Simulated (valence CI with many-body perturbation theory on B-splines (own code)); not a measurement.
**Energy levels of Lv100+**

Method: valence CI with perturbative core correlation (CI+MBPT): six valence electrons over a frozen Dirac-Fock core [Ne], radial functions for each j: 9 s, 9 p, 8 d, 6 f, 3 g, 1 h, with the one-electron correlation potential Σ1 (screened to all orders), the two-electron term Σ2, the three-electron term Σ3, Breit, model QED; selected single and double excitations, second order for the rest, scaled by the run's own slope (own B-spline code, finite nucleus).

No measured spectrum was set against this ion. As an estimate, large intervals hold to a few tenths of a per cent, small ones and those within an open d or f shell to about a per cent. Among the levels kept, up to 1800 cm⁻¹ of a level comes from second order outside the variational space, and about a tenth of that is noise between levels of different J, which matters for small intervals. The start configuration was taken from a lighter ion of the sequence.

Levels 1 to 45 of 49, with energies above the lowest level, (3s^2 3p1/2^2 3p3/2^2) J=2. "Leading %" is the weight of the configuration and term that name the level; weights of strongly mixed levels are sums over their largest components and can fall short, so below about 35 % the name and the second component can differ from the true leading terms, or belong to a minority configuration. In the jj column 3d3/2^4 stands for four electrons in 3d with j = 3/2. Lifetimes count E1, E2, E3, M1 and M2 decay at the calculated energies, and are blank where another channel may lead or the interval is too uncertain; long ones can be off by a factor of two.

| No. | Configuration | Term | J | E (eV) | Leading % | Lifetime | Second component | Leading jj |
| --- | --- | --- | --- | --- | --- | --- | --- | --- |
| 1 | 3s2 3p4 | 3P | 2 | 0.0 | 67 |  | 33 % 3s2 3p4 1D | 3s^2 3p1/2^2 3p3/2^2 (100 %) |
| 2 | 3s2 3p4 | 1S | 0 | 36.1 | 66 | 28.4 ms | 34 % 3s2 3p4 3P | 3s^2 3p1/2^2 3p3/2^2 (100 %) |
| 3 | 3s2 3p3 3d | 3D° | 2 | 426.1 | 33 | 34.3 ps | 19 % 3s2 3p3 3d 3F° | 3s^2 3p1/2^2 3p3/2 3d3/2 (100 %) |
| 4 | 3s2 3p3 3d | 3F° | 3 | 441.2 | 27 | 78.0 ps | 22 % 3s2 3p3 3d 3G° | 3s^2 3p1/2^2 3p3/2 3d3/2 (100 %) |
| 5 | 3s2 3p3 3d | 3D° | 1 | 442.9 | 37 | 15.4 ps | 27 % 3s2 3p3 3d 3P° | 3s^2 3p1/2^2 3p3/2 3d3/2 (100 %) |
| 6 | 3s2 3p3 3d | 3P° | 0 | 444.2 | 66 | 30.8 ms | 23 % 3s2 3p3 3d 5D° | 3s^2 3p1/2^2 3p3/2 3d3/2 (100 %) |
| 7 | 3s2 3p2 3d2 | 3F | 2 | 871.1 | 41 | 11.9 ps | 20 % 3s2 3p2 3d2 5G | 3s^2 3p1/2^2 3d3/2^2 (100 %) |
| 8 | 3s2 3p2 3d2 | 3P | 0 | 919.4 | 60 | 8.56 ps | 23 % 3s2 3p2 3d2 5D | 3s^2 3p1/2^2 3d3/2^2 (100 %) |
| 9 | 3s2 3p3 3d | 3F° | 4 | 1062.0 | 52 | 748 ps | 23 % 3s2 3p3 3d 5D° | 3s^2 3p1/2^2 3p3/2 3d5/2 (100 %) |
| 10 | 3s2 3p3 3d | 3D° | 2 | 1080.1 | 34 | 341 fs | 22 % 3s2 3p3 3d 1D° | 3s^2 3p1/2^2 3p3/2 3d5/2 (100 %) |
| 11 | 3s2 3p3 3d | 3D° | 3 | 1109.3 | 48 | 131 fs | 14 % 3s2 3p3 3d 3F° | 3s^2 3p1/2^2 3p3/2 3d5/2 (100 %) |
| 12 | 3s2 3p3 3d | 3D° | 1 | 1131.5 | 30 | 202 fs | 29 % 3s2 3p3 3d 1P° | 3s^2 3p1/2^2 3p3/2 3d5/2 (100 %) |
| 13 | 3s2 3p2 3d2 | 3F | 3 | 1518.6 | 34 | 226 fs | 19 % 3s2 3p2 3d2 5G | 3s^2 3p1/2^2 3d3/2 3d5/2 (100 %) |
| 14 | 3s2 3p2 3d2 | 3P | 2 | 1537.7 | 23 | 214 fs | 19 % 3s2 3p2 3d2 3F | 3s^2 3p1/2^2 3d3/2 3d5/2 (100 %) |
| 15 | 3s2 3p2 3d2 | 1G | 4 | 1542.4 | 27 | 214 fs | 22 % 3s2 3p2 3d2 3H | 3s^2 3p1/2^2 3d3/2 3d5/2 (100 %) |
| 16 | 3s2 3p2 3d2 | 3P | 1 | 1550.1 | 39 | 207 fs | 29 % 3s2 3p2 3d2 5D | 3s^2 3p1/2^2 3d3/2 3d5/2 (100 %) |
| 17 | 3s2 3p2 3d2 | 3F | 4 | 2180.2 | 35 | 114 fs | 13 % 3s2 3p2 3d2 5D | 3s^2 3p1/2^2 3d5/2^2 (100 %) |
| 18 | 3s2 3p2 3d2 | 3P | 2 | 2199.2 | 23 | 106 fs | 16 % 3s2 3p2 3d2 1D | 3s^2 3p1/2^2 3d5/2^2 (100 %) |
| 19 | 3s2 3p2 3d2 | 3P | 0 | 2245.1 | 62 | 98.5 fs | 20 % 3s2 3p2 3d2 1S | 3s^2 3p1/2^2 3d5/2^2 (100 %) |
| 20 | 3s2 3p4 | 3P | 1 | 3638.3 | 100 | 1.89 ps |  | 3s^2 3p1/2 3p3/2^3 (100 %) |
| 21 | 3s2 3p4 | 1D | 2 | 3651.0 | 67 | 1.90 ps | 33 % 3s2 3p4 3P | 3s^2 3p1/2 3p3/2^3 (100 %) |
| 22 | 3s 3p5 | 3P° | 2 | 3997.3 | 85 | 13.1 fs | 6 % 3s2 3p3 3d 3D° | 3s 3p1/2^2 3p3/2^3 (85 %) |
| 23 | 3s 3p5 | 1P° | 1 | 4023.7 | 26 | 19.7 fs | 24 % 3s2 3p3 3d 5D° | 3s^2 3p1/2 3p3/2^2 3d3/2 (59 %) |
| 24 | 3s2 3p3 3d | 3F° | 2 | 4041.9 | 42 | 1.15 ps | 30 % 3s2 3p3 3d 5D° | 3s^2 3p1/2 3p3/2^2 3d3/2 (97 %) |
| 25 | 3s2 3p3 3d | 5D° | 0 | 4045.5 | 55 | 2.36 ps | 25 % 3s2 3p3 3d 3P° | 3s^2 3p1/2 3p3/2^2 3d3/2 (100 %) |
| 26 | 3s2 3p3 3d | 3D° | 1 | 4052.5 | 30 | 20.6 fs | 22 % 3s2 3p3 3d 5D° | 3s^2 3p1/2 3p3/2^2 3d3/2 (74 %) |
| 27 | 3s2 3p3 3d | 3G° | 3 | 4053.2 | 38 | 311 fs | 26 % 3s2 3p3 3d 3F° | 3s^2 3p1/2 3p3/2^2 3d3/2 (100 %) |
| 28 | 3s2 3p3 3d | 3G° | 4 | 4061.2 | 50 | 7.27 ps | 39 % 3s2 3p3 3d 1G° | 3s^2 3p1/2 3p3/2^2 3d3/2 (100 %) |
| 29 | 3s2 3p3 3d | 3F° | 2 | 4091.5 | 70 | 81.4 fs | 18 % 3s2 3p3 3d 1D° | 3s^2 3p1/2 3p3/2^2 3d3/2 (98 %) |
| 30 | 3s2 3p3 3d | 3D° | 3 | 4122.1 | 32 | 4.08 fs | 28 % 3s2 3p3 3d 1F° | 3s^2 3p1/2 3p3/2^2 3d3/2 (100 %) |
| 31 | 3s2 3p3 3d | 3D° | 2 | 4140.7 | 36 | 2.58 fs | 23 % 3s2 3p3 3d 3P° | 3s^2 3p1/2 3p3/2^2 3d3/2 (89 %) |
| 32 | 3s2 3p3 3d | 3P° | 1 | 4154.3 | 29 | 2.89 fs | 23 % 3s2 3p3 3d 3S° | 3s^2 3p1/2 3p3/2^2 3d3/2 (91 %) |
| 33 | 3s2 3p3 3d | 3D° | 1 | 4177.8 | 29 | 1.68 fs | 20 % 3s2 3p3 3d 1P° | 3s^2 3p1/2 3p3/2^2 3d3/2 (75 %) |
| 34 | 3s 3p4 3d | 5D | 2 | 4395.4 | 30 | 34.0 fs | 23 % 3s 3p4 3d 3D | 3s 3p1/2^2 3p3/2^2 3d3/2 (95 %) |
| 35 | 3s 3p4 3d | 5P | 1 | 4401.5 | 37 | 25.1 fs | 19 % 3s 3p4 3d 5D | 3s 3p1/2^2 3p3/2^2 3d3/2 (95 %) |
| 36 | 3s 3p4 3d | 5D | 3 | 4412.4 | 26 | 22.0 fs | 16 % 3s 3p4 3d 3F | 3s 3p1/2^2 3p3/2^2 3d3/2 (98 %) |
| 37 | 3s 3p4 3d | 3F | 4 | 4418.0 | 39 | 22.3 fs | 23 % 3s 3p4 3d 5F | 3s 3p1/2^2 3p3/2^2 3d3/2 (95 %) |
| 38 | 3s 3p4 3d | 3D | 1 | 4445.5 | 30 | 12.6 fs | 11 % 3s 3p4 3d 5P | 3s 3p1/2^2 3p3/2^2 3d3/2 (73 %) |
| 39 | 3s2 3p2 3d2 | 5G | 2 | 4454.1 | 16 | 23.7 fs | 10 % 3s 3p4 3d 3D | 3s^2 3p1/2 3p3/2 3d3/2^2 (59 %) |
| 40 | 3s 3p4 3d | 3P | 0 | 4465.4 | 57 | 11.9 fs | 10 % 3s2 3p2 3d2 3P | 3s 3p1/2^2 3p3/2^2 3d3/2 (75 %) |
| 41 | 3s 3p4 3d | 3G | 3 | 4465.7 | 18 | 9.03 fs | 18 % 3s 3p4 3d 3F | 3s 3p1/2^2 3p3/2^2 3d3/2 (64 %) |
| 42 | 3s 3p4 3d | 3D | 1 | 4466.6 | 32 | 27.3 fs | 24 % 3s2 3p2 3d2 5F | 3s 3p1/2^2 3p3/2^2 3d3/2 (53 %) |
| 43 | 3s 3p4 3d | 3D | 2 | 4478.1 | 28 | 11.9 fs | 16 % 3s 3p4 3d 1D | 3s 3p1/2^2 3p3/2^2 3d3/2 (85 %) |
| 44 | 3s2 3p2 3d2 | 5G | 3 | 4500.5 | 24 | 5.06 fs | 21 % 3s2 3p2 3d2 3G | 3s^2 3p1/2 3p3/2 3d3/2^2 (80 %) |
| 45 | 3s2 3p2 3d2 | 3H | 4 | 4501.1 | 37 | 11.5 fs | 18 % 3s2 3p2 3d2 1G | 3s^2 3p1/2 3p3/2 3d3/2^2 (95 %) |

The ionisation energy to 3s2 3p3 2P°_3/2 of the next ion comes out as 17274 eV. All 49 levels together are meant to be complete up to 4588.9 eV.

Run time: the run behind this took 7.2 min of wall time on one thread of Intel Xeon at 2.3 GHz. The host was shared with other jobs.
